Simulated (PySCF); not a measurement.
**Extrapolating along a basis family**

System: HN₂ (SMILES N#[NH+]), charge +1, singlet, geometry from GFN2-xTB. Level: DF-CAMB3LYP/aug-cc-pVDZ (PySCF). Sums are taken with unrounded values, so a last digit can differ.

The PySCF input:
```python
from pyscf import gto, scf, dft

mol = gto.Mole()
mol.atom = '''
    N    -0.000000   -0.000000   -0.435395
    N     0.000000    0.000000    0.644830
    H    -0.000000   -0.000000   -1.466046
'''
mol.basis = 'aug-cc-pvdz'
mol.charge = 1
mol.spin = 0
mol.verbose = 4
mol.max_memory = 1800
mol.build()

mf = dft.RKS(mol)
mf.xc = 'camb3lyp'
mf = mf.density_fit(auxbasis='def2-universal-jkfit')
mf.kernel()
```

The same job in three bases:

| basis | X | SCF energy (Eh) |
|---|---|---|
| aug-cc-pVDZ | 2 | -109.686460 |
| aug-cc-pVTZ | 3 | -109.718735 |
| aug-cc-pVQZ | 4 | -109.726592 |

**Question.** Estimate the basis-set limit.

**Answer.** For E(X) = E∞ + A exp(-bX) three points give E∞ = E3 - (E3 - E2)²/(E1 + E3 - 2 E2) = -109.726592 - (-0.007857)²/(0.024418) = -109.72912 Eh, so the largest basis still lies 2.5 mEh above this estimate. The second step gains 0.24 of the first. The exponential form is used since the steps shrink steadily here. These limits are estimates from the fitted forms, not computed values.
